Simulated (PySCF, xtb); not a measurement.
In(H)(vinyl)2 (C4H7In), SMILES C=[CH][InH][CH]=C. One conformer was computed; it need not be the lowest.

Harmonic wavenumbers (cm⁻¹) from GFN2-xTB run with xtb 6.7.1 at its own minimum, in rising order: 45, 50, 81, 157, 212, 311, 354, 417, 419, 435, 496, 904, 906, 944, 952, 1014, 1015, 1185, 1191, 1354, 1387, 1400, 1631, 1632, 2952, 2953, 2991, 2994, 3005, 3005.

Q: What does PySCF with B3LYP-D3(BJ)/def2-SVP give at its own minimum? (An estimate is asked for; the answer gives what the named calculation found.)

A: 45, 61, 89, 216, 264, 371, 402, 433, 482, 490, 552, 989, 989, 990, 996, 1048, 1050, 1251, 1256, 1413, 1415, 1639, 1639, 1740, 3086, 3086, 3121, 3123, 3174, 3174. Paired by order, the mean absolute difference is 73 cm⁻¹ and the zero-point energies are 52.0 and 55.2 kcal/mol.
